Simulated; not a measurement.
C2H3BrOSi, SMILES `C#CO[SiH2]Br`. The species carries charge 0 and has multiplicity 1.

```xyz
8

C    -1.8607   -0.6832   -1.2306
C    -0.7221   -0.6261   -0.8612
O     0.5117   -0.5731   -0.4705
Si    0.9452    0.4760    0.7622
Br    3.1000    0.1907    1.0430
H    -2.8662   -0.7446   -1.5684
H     0.6708    1.8613    0.3337
H     0.2214    0.0989    1.9918
```

List the harmonic frequencies (cm⁻¹, unscaled) at PBE0-D4/def2-TZVP. (Estimate.)

The calculation gave: 38, 84, 181, 439, 454, 495, 576, 597, 622, 705, 757, 872, 956, 1175, 2268, 2286, 2297, 3499.

Is this a minimum?

Yes, all 18 modes are real.

Give the ideal-gas thermochemistry at 298.15 K and 1 bar (rigid rotor, harmonic oscillator; point group Cs, symmetry number 1).

Zero-point energy 109.5 kJ/mol; H(298) − E = 129.3 kJ/mol; entropy 353.7 J/(mol·K), of which translation 171.4, rotation 115.5, vibration 66.8; G(298) − E = 23.9 kJ/mol. Modes under 100 cm⁻¹ are hindered rotations or soft bends, so the harmonic entropy is rough.

Wall-clock times of runs on this molecule (8 atoms): PBE0-D4/def2-TZVP relaxation, 30 s; PBE0-D4/def2-TZVP vibrational analysis, 2.1 min. They ran on 4 threads of Arm Neoverse V1. The hosts were shared with other jobs. The program was a development build.
